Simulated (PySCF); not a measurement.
**Telling settings apart by their effects on PBE0/pcSseg-2 results**

All runs: PySCF with density fitting, gas phase, non-relativistic, closed shells, each molecule at its own PBE0-D3(BJ)/def2-SVP geometry. Shieldings use GIAOs. All basis functions are spherical. Starting from PBE0/pcSseg-2, one thing was changed at a time: the basis to def2-SVP, the basis to STO-3G, the functional to HF, the basis to 6-31G*.

Changes against PBE0/pcSseg-2 in 4 molecules:

| molecule | changed to | HOMO energy (eV) | mean 1H shielding (ppm) |
| --- | --- | --- | --- |
| BN[SiH2]N | def2-SVP | +0.24 | +0.24 |
| BN[SiH2]N | STO-3G | +3.58 | +2.96 |
| BN[SiH2]N | HF | -3.40 | +0.76 |
| BN[SiH2]N | 6-31G* | +0.32 | +0.85 |
| CCCC=O | def2-SVP | +0.14 | +0.35 |
| CCCC=O | STO-3G | +3.12 | +1.61 |
| CCCC=O | HF | -3.98 | +0.59 |
| CCCC=O | 6-31G* | +0.29 | +0.77 |
| C=C[SiH2]CCl | def2-SVP | +0.14 | +0.34 |
| C=C[SiH2]CCl | STO-3G | +2.03 | +2.61 |
| C=C[SiH2]CCl | HF | -2.52 | +0.66 |
| C=C[SiH2]CCl | 6-31G* | +0.19 | +0.90 |
| C[Si]1(Cl)CC1 | def2-SVP | +0.09 | +0.28 |
| C[Si]1(Cl)CC1 | STO-3G | +1.73 | +1.45 |
| C[Si]1(Cl)CC1 | HF | -2.71 | +0.56 |
| C[Si]1(Cl)CC1 | 6-31G* | +0.15 | +0.81 |

For `FC(F)O[BH2-][PH3+]` the PBE0/pcSseg-2 run gave HOMO energy -8.12 eV, mean 1H shielding 27.05 ppm. The changed runs lost their labels:

| run | HOMO energy (eV) | mean 1H shielding (ppm) |
| --- | --- | --- |
| A | -4.06 | 30.38 |
| B | -11.40 | 27.78 |
| C | -7.97 | 27.43 |
| D | -7.81 | 27.83 |

Which run belongs to which change?

A: STO-3G; B: HF; C: def2-SVP; D: 6-31G*.

| run | change of HOMO energy (eV), here / mean of the others | change of mean 1H shielding (ppm), here / mean of the others | next best match |
| --- | --- | --- | --- |
| A | +4.06 / +2.62 | +3.33 / +2.16 | 6-31G* |
| B | -3.28 / -3.15 | +0.73 / +0.64 | def2-SVP |
| C | +0.15 / +0.15 | +0.38 / +0.30 | 6-31G* |
| D | +0.31 / +0.24 | +0.78 / +0.83 | def2-SVP |

Each run is given to the change whose mean effect on the other molecules lies nearest, every quantity measured in units of its scatter between molecules.

Would one quantity have been enough? Give each run to the change with the nearest mean effect on that quantity alone.

HOMO energy: 4 of 4 runs rightly; mean 1H shielding: 4 of 4 runs rightly.

Only sets that this rule tells apart clearly are shown.

Wall-clock times with 11 to 13 atoms in the input: PBE0/STO-3G NMR shielding (5 runs), 2.1 to 5.8 s each; PBE0/6-31G* NMR shielding (5 runs), 5.2 to 7.7 s each; PBE0/def2-SVP NMR shielding (5 runs), 6.1 to 9.6 s each; HF/pcSseg-2 NMR shielding (5 runs), 9 to 35 s each; PBE0/pcSseg-2 NMR shielding (5 runs), 30 to 58 s each. They ran on one thread of various AMD EPYC and Arm Neoverse processors (where recorded). This isn't a like-for-like benchmark. Some hosts were shared with other jobs.
